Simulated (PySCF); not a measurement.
Isomers of C4H12BN, from PySCF 2.14.0, PBE0-D3(BJ)/def2-SVP geometry optimisation, gas phase. One conformer each, no zero-point energy, no frequencies.

Question: Which is lower in electronic energy at this level?
A. `[CH3:1][NH:2][BH:3][CH:4]([CH3:5])[CH3:6]` with C1–N2–B3–C4 180°, N2–B3–C4–C5 1°: A = 6722, B = 1779, C = 1523 MHz, dipole 1.70 D
B. `[BH3-:1][NH2+:2][CH:3]1[CH2:4][CH2:5][CH2:6]1` with B1–N2–C3–C4 -65°, N2–C3–C4–C5 -143°, C3–C4–C5–C6 19°, C4–C5–C6–C3 -19°, N2–C3–C6–C5 141°: A = 7846, B = 2236, C = 1913 MHz, dipole 5.63 D

Answer: A. That is `CNBC(C)C`, 39.6 kcal/mol below the other.

```tsv
SMILES	mapped SMILES	E (Eh)	relative (kcal/mol)	relative (kJ/mol)	dipole (D)
CNBC(C)C	[CH3:1][NH:2][BH:3][CH:4]([CH3:5])[CH3:6]	-238.83452	0.0	0.0	1.70
[BH3-][NH2+]C1CCC1	[BH3-:1][NH2+:2][CH:3]1[CH2:4][CH2:5][CH2:6]1	-238.77148	39.6	165.5	5.63
```

As drawn, the higher has a four-membered ring, which the lower lacks.

Of two timed runs behind this (PBE0-D3(BJ)/def2-SVP geometry optimisation; inputs of 18 atoms), the shorter needed 68 s of wall time and the longer 99 s, on one thread (processor not recorded).
